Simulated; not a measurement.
Mn(dme)(tfac)2 (C₁₄H₁₈F₆MnO₆), relaxed as a sextet with UKS PBE-D4/def2-SVP, starting from the GFN2-xTB geometry. Force threshold 0.03 eV/Å.

Single mean-field runs in def2-SVP are fitted with def2-universal-jkfit.

Start:

Cartesian coordinates in Å:
```
Mn 0.469 0.236 0.102
O 2.707 1.027 -0.146
C 3.450 1.540 0.949
C 3.407 0.076 -0.936
C 3.308 -1.330 -0.327
O 1.952 -1.723 -0.190
C 1.478 -2.581 -1.221
H 4.367 2.019 0.587
H 3.705 0.762 1.674
H 2.810 2.277 1.429
H 2.905 0.088 -1.909
H 4.456 0.374 -1.051
H 3.861 -2.048 -0.944
H 3.729 -1.330 0.685
H 2.051 -3.515 -1.222
H 1.545 -2.108 -2.204
H 0.436 -2.789 -0.980
O -1.379 1.334 -0.306
C -2.224 1.141 -1.209
C -3.678 1.418 -0.919
C -1.902 0.641 -2.496
C -0.624 0.217 -2.804
C -0.445 -0.421 -4.196
F -0.669 0.451 -5.194
F -1.282 -1.453 -4.407
F 0.796 -0.898 -4.372
O 0.415 0.252 -2.087
H -3.769 1.979 0.007
H -4.206 0.473 -0.807
H -4.133 1.970 -1.737
H -2.686 0.520 -3.225
O 0.490 1.111 2.065
C -0.461 1.067 2.879
C -0.596 2.181 3.892
C -1.447 0.053 2.926
C -1.531 -0.969 1.994
C -2.789 -1.858 2.111
F -3.911 -1.174 1.810
F -2.971 -2.335 3.355
F -2.750 -2.911 1.293
O -0.753 -1.252 1.046
H -1.503 2.746 3.688
H 0.260 2.847 3.826
H -0.670 1.771 4.896
H -2.218 0.124 3.676
```

```csv
step,energy (eV),largest force component (eV/Å),SCF passes
1,-74630.5850,1.342,25
2,-74630.9541,0.436,24
3,-74631.0060,0.157,22
4,-74631.0223,0.148,22
5,-74631.0374,0.278,22
6,-74631.0500,0.272,22
7,-74631.0672,0.260,22
8,-74631.0776,0.347,22
9,-74631.0867,0.283,22
10,-74631.1007,0.176,23
11,-74631.1081,0.250,21
12,-74631.1138,0.277,22
13,-74631.1210,0.240,22
14,-74631.1304,0.186,22
15,-74631.1371,0.299,21
16,-74631.1425,0.244,21
17,-74631.1501,0.206,22
18,-74631.1548,0.259,21
19,-74631.1605,0.179,21
20,-74631.1646,0.181,23
21 (rejected),-74630.9567,2.051,28
22,-74631.1686,0.094,24
23,-74631.1741,0.114,23
24,-74631.1752,0.065,22
25,-74631.1763,0.028,22
26,-74631.1768,0.101,21
27,-74631.1772,0.047,17
28,-74631.1775,0.009,21
```

Force components are those of the run's own axes.

End:

```xyz
45

Mn    0.431    0.288    0.050
O     2.491    1.219   -0.278
C     3.210    1.837    0.789
C     3.256    0.312   -1.085
C     3.315   -1.061   -0.422
O     1.994   -1.480   -0.079
C     1.503   -2.632   -0.772
H     3.971    2.539    0.383
H     3.712    1.090    1.443
H     2.467    2.379    1.400
H     2.713    0.246   -2.048
H     4.278    0.717   -1.262
H     3.805   -1.788   -1.105
H     3.915   -1.028    0.516
H     2.157   -3.510   -0.576
H     1.421   -2.444   -1.863
H     0.493   -2.827   -0.367
O    -1.264    1.490   -0.296
C    -2.149    1.260   -1.178
C    -3.559    1.710   -0.868
C    -1.899    0.571   -2.406
C    -0.658    0.014   -2.730
C    -0.483   -0.687   -4.088
F     0.503   -0.092   -4.799
F    -1.599   -0.682   -4.849
F    -0.120   -1.984   -3.907
O     0.408   -0.002   -2.024
H    -3.534    2.653   -0.288
H    -4.026    0.935   -0.222
H    -4.185    1.829   -1.772
H    -2.721    0.458   -3.123
O     0.557    0.940    2.024
C    -0.374    0.820    2.888
C    -0.325    1.773    4.062
C    -1.442   -0.118    2.808
C    -1.609   -1.033    1.755
C    -2.874   -1.915    1.744
F    -3.723   -1.476    0.776
F    -3.553   -1.899    2.914
F    -2.566   -3.196    1.462
O    -0.863   -1.215    0.742
H    -0.506    2.805    3.693
H     0.693    1.766    4.502
H    -1.069    1.539    4.846
H    -2.191   -0.120    3.609
```

By distances, no bond broke or formed. The bond that changes most is Mn1–O6, from 2.47 to 2.36 Å (atoms count from 1).

The force fell under the threshold at step 25, but the optimiser went on. No frequencies were taken in this run, so the end may be a saddle point.

Hardware: 2 threads of AMD EPYC 7R13 on a shared host and a share (18 GiB) of an NVIDIA H100 80GB HBM3. Wall time 2 min.
